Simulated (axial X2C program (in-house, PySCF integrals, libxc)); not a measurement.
**Which molecule has these constants?**

Computed with an in-house relativistic program for diatomic molecules, spin-free (one-electron X2C) or two-component (2c: spin–orbit coupling with atomic mean-field Coulomb and Gaunt terms, which also bring small scalar terms), in Dyall basis sets with cores contracted in-house; open shells are unrestricted.

A two-component CCSD(T) calculation in a Dyall 3-zeta basis gave Re = 1.448 Å, ωe = 1984.9 cm⁻¹, De = 2.89 eV, Ω = 0.

Task: Which molecule is it?
A. AgH
B. RgH
C. AuH
D. CuH

Result: D. The others have AgH 1.624 Å and 1739.3 cm⁻¹ (Ω = 0); AuH 1.527 Å and 2284.2 cm⁻¹ (Ω = 0); RgH 1.525 Å and 2687.8 cm⁻¹ (Ω = 0).

Frozen shells (counts by l): CuH Cu 3s2p, H none, 12 electrons correlated; AgH Ag 4s3p1d, H none, 12 electrons correlated; AuH Au 5s4p2d1f, H none, 12 electrons correlated; RgH Rg 6s5p3d2f, H none, 12 electrons correlated. Coupled cluster in natural virtuals with an MP2 remainder. Where the outer core of a metal is frozen, bonds come out longer and ionisation energies lower.

Each entry is the lowest single determinant of a limited PBE0 search at one distance. De goes to single-determinant-based atoms at the same level (for ions the charge split of lowest energy) and is withheld (n/a) where an atom does not fit its ground term or J level. Main or longest-lived isotopes. One determinant is a doubtful description, or other states lie close, for CuH, AgH, AuH; these need not be ground states, and all values refer to the states named.

Run times: 4 timed runs behind this (inputs of 2 atoms) needed 27 to 81 s of wall time each, on one thread of various Arm Neoverse and Intel Xeon processors. The hosts were shared, so the times are rough.
